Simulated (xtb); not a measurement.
Potential energy surface of H₂B (cation, charge +1), singlet: map of symmetric stretch and bend. Scanned: B-H bond length and H-B-H angle.

Calculation: GFN1-xTB in xtb.

Energy in mEh above the lowest grid point; x is the B-H bond length (Å), y the H-B-H angle (°).

```
|31000012356|
|31000012356|
|31000112356|
|42100122456|
|42111123456|
|53211233567|
|64322344578|
|75433455689|
|86444456789|
|98666677999|
|99988999999|
|99999999999|
```
Scale: ten equal steps from 0.0 (start of '0') to 113.8 (end of '9'), in the order '0123456789'; x runs from 0.990 to 1.58, y from 70.0 (bottom) to 180 (top).

Values above 114 mEh are shown as the top step.

Where are the minima of this surface on the grid?

Points that lie below all their neighbours on the grid: x = 1.16, y = 180 on the edge of the grid (0.0 mEh).
